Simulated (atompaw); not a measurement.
## Re (Z = 75) PAW (atompaw): all-electron and pseudo phase curves

| Item | Value |
| --- | --- |
| Element | Re |
| Generator | atompaw 4.2.0.5 |
| Type | PAW |
| Functional | PBE |
| Relativity | scalar-relativistic |
| Frozen core | [Kr] 4d10 4f14 |
| Valence charge | 15 |
| Reference configuration | 5s2 5p6 5d5 6s1.5 6p0.5 |
| Partial waves | 5s (bound); 6s (bound); 5p (bound); 6p (bound); 5d (bound); 5d channel at 0.8 Ry |
| Local potential | troulliermartins scheme with l = 3 at 0 Ry, radius 1.80 bohr |
| Core correction | smooth core density matched at 1.65 bohr |
| Augmentation charge | sinc compensation charge, radius 2.15 bohr; PAW radius 2.60 bohr; waves and projectors: bloechl |

The phase is arctan(r·u′/u) with u = r·R(r), unwrapped; energies in Ry, scanned from -8 to 5 Ry. A pole is an energy at which the radial function vanishes at the test radius. The pseudo phase is shifted by a multiple of π to meet the all-electron one at the reference energy, and phase errors are pseudo minus all-electron; the curves can meet again beyond the range given. Levels narrower than the energy grid can be missing from the lists of poles.

```json
{"channel": "s", "radius (bohr)": "2.61", "reference energy (Ry)": "-0.48", "poles, all-electron": "-6.31, 1.95", "poles, pseudo": "-6.31, 0.04, 2.55", "unbroken range about the reference energy with phases within 0.05 rad": "below -0.2", "phase error 1 Ry above the reference energy (rad)": "-3.033"}
{"channel": "p", "radius (bohr)": "2.61", "reference energy (Ry)": "-0.13", "poles, all-electron": "-3.45, 3.65", "poles, pseudo": "-3.45, 2.34", "unbroken range about the reference energy with phases within 0.05 rad": "below 0.6", "phase error 1 Ry above the reference energy (rad)": "-0.075"}
{"channel": "d", "radius (bohr)": "2.61", "reference energy (Ry)": "-0.45", "poles, all-electron": "0.08", "poles, pseudo": "0.08", "unbroken range about the reference energy with phases within 0.05 rad": "below 2.7", "phase error 1 Ry above the reference energy (rad)": "-0.000"}
```

Phases in the p channel:

| E (Ry) | all-electron | pseudo |
| --- | --- | --- |
| -8.00 | 1.427 | 1.426 |
| -7.52 | 1.422 | 1.420 |
| -7.04 | 1.415 | 1.414 |
| -6.56 | 1.409 | 1.407 |
| -6.08 | 1.400 | 1.399 |
| -5.60 | 1.391 | 1.389 |
| -5.12 | 1.378 | 1.376 |
| -4.64 | 1.360 | 1.357 |
| -4.16 | 1.326 | 1.323 |
| -3.68 | 1.069 | 1.062 |
| -3.20 | -1.718 | -1.720 |
| -2.72 | -1.781 | -1.784 |
| -2.24 | -1.820 | -1.823 |
| -1.76 | -1.863 | -1.865 |
| -1.28 | -1.919 | -1.922 |
| -0.80 | -2.007 | -2.010 |
| -0.32 | -2.168 | -2.169 |
| 0.16 | -2.536 | -2.539 |
| 0.64 | -3.376 | -3.429 |
| 1.12 | -4.097 | -4.179 |
| 1.60 | -4.391 | -4.481 |
| 2.08 | -4.529 | -4.642 |
| 2.56 | -4.608 | -4.776 |
| 3.04 | -4.662 | -4.987 |
| 3.52 | -4.702 | -5.916 |
| 4.00 | -4.736 | -7.346 |
| 4.48 | -4.767 | -7.605 |
| 4.96 | -4.798 | -7.700 |

The atompaw run behind this took 18 s of wall time on one thread (processor not recorded).
